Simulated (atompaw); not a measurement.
Pa (Z = 91): PAW (atompaw) pseudisation with LDA (PW92), scalar-relativistic reference atom.

- Element: protactinium
- Generator: atompaw 4.2.0.5
- Type: PAW
- Functional: LDA (PW92)
- Relativity: scalar-relativistic
- Frozen core: [Xe] 4f14
- Valence charge: 23
- Reference configuration: 5d10 5f2 6s2 6p6 6d1 7s1.5 7p0 (charge +0.5)
- Partial waves: 6s (bound): rc 2.80 bohr; 7s (bound): rc 3.00 bohr; 6p (bound): rc 2.55 bohr; 7p (bound, empty): rc 3.00 bohr; 5d (bound): rc 1.30 bohr; 6d (bound): rc 3.00 bohr; 5f (bound): rc 2.15 bohr; 5f channel at 4.15 Ry: rc 3.00 bohr
- Local potential: ultrasoft scheme with l = 4 at -0.5 Ry, radius 2.20 bohr
- Core correction: smooth core density matched at 2.85 bohr
- Augmentation charge: besselshape compensation charge, radius 2.70 bohr; PAW radius 3.00 bohr; waves and projectors: custom polynom vanderbiltortho

Poles of the logarithmic derivatives, all-electron (AE) and pseudo (PS). s: poles at -3.5, 2.4 (AE) and -3.5, 1.7, 3.4 (PS) Ry. p: poles at -1.6, 4.2 (AE) and -1.6, 2.8 (PS) Ry. d: poles at -7.1, 0.7 (AE) and -7.1, 0.7 (PS) Ry. f: poles at -0.2, 3.8 (AE) and -0.2, 3.8 (PS) Ry. Test radius 3.01 bohr.

* Cutoffs needed: 100 Ry and 160 Ry (the cutoffs (Ry, on a coarse ladder) from which the occupation-weighted sum of valence levels, in a spherical-Bessel basis at the reference potential, stays within 10 and 1 mRy of its value at 400 Ry)
* Ghost test: no extra level below or beside the all-electron valence levels (s, p, d, f tested) (spherical-Bessel basis up to 400 Ry, 20 bohr box)
* Lowest eigenvalue of the overlap operator: 0.64 (d channel)
* Overlap eigenvalues printed by atompaw (projector basis): 0.0589, 0.659, 0.796, 0.83, 27.3, 96.3, 381, 5.69e+03
* Share of each valence orbital outside the PAW sphere: 6s 1 %, 7s 77 %, 6p 5 %, 7p 94 %, 5d 0 %, 6d 47 %, 5f 6 %

Timing: the atompaw run behind this took 12 s of wall time on one thread (processor not recorded).
